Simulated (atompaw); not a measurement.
## Pseudopotential generation for Yb: PAW (atompaw), PBEsol, scalar-relativistic.

atompaw 4.2.0.5 was run on this input:

```
Yb 70
GGA-PBESOL scalarrelativistic loggrid 2001 logderivrange -2 5 176
6 6 5 4 0 0
6 0 1.75
6 1 0.25
5 2 0
0 0 0
c
c
c
c
c
v
c
c
c
c
v
c
c
v
v
3
3.00 2.50 2.65 2.30
y
0.05
n
y
4.9
n
y
0.25
n
y
0.9
n
modrrkj vanderbiltortho besselshape
bessel
3.00
3.00
3.00
3.00
0.60
3.00
0.90
0.90
PWSCFOUT
UPFDX 0.0125d0 UPFXMIN -7.d0 UPFZMESH 70.d0
END
```

Command:

```bash
atompaw < Yb.input > Yb.log
```

Resulting log (summary file):

```
[... start of the log left out ...]
         rc =    3.0029675806369642
        irc =         1519
   rc_shape =    2.5156622668241897
    rc_vloc =    2.6565219303756553
    rc_core =    2.3025177652348368
   Vloc: truncated form - Vps(r)=A.sin(qr)/r for r<rc
   Projector type: modified RKKJ projectors + Vanderbilt ortho.
   Bessel compensation charge shape zeroed at   2.5157E+00

 Number of basis functions     8
 No.   n  nodes  l      Energy         Cp coeff         Occ
  1    6    5    0   -0.3072912E+00 -0.4780708E+01  0.1750000E+01
  2  999    6    0    0.5000000E-01  0.1434759E+01  0.0000000E+00
  3    6    4    1   -0.9429190E-01 -0.9122045E+02  0.2500000E+00
  4  999    5    1    0.4900000E+01 -0.1399354E+00  0.0000000E+00
  5    5    2    2   -0.7087221E-01  0.8918099E+00  0.0000000E+00
  6  999    3    2    0.2500000E+00  0.5207205E-01  0.0000000E+00
  7    4    0    3   -0.2557007E+00  0.7554860E-01  0.1400000E+02
  8  999    1    3    0.9000000E+00  0.6213114E-02  0.0000000E+00

 Eigenvalues of overlap operator (in the basis of projectors):
    1       -1.37257077E+00
    2       -5.03538382E-02
    3        3.88767221E-02
    4        5.36360099E-02
    5        1.79774276E+00
    6        7.57473899E+00
    7        9.72313456E+01
    8        2.12281396E+02

The overlap operator has at least one negative eigenvalue!
It might be not positive definite...
Program is stopping.
This probably means that your projectors are too similar
or that your PAW basis is incomplete.
Advice: try to change your input parameters (f.i. : reference energies).
```

The run stopped because the overlap operator built from these waves and projectors is not positive definite.

The run took about 43 s on one core of a shared server CPU.
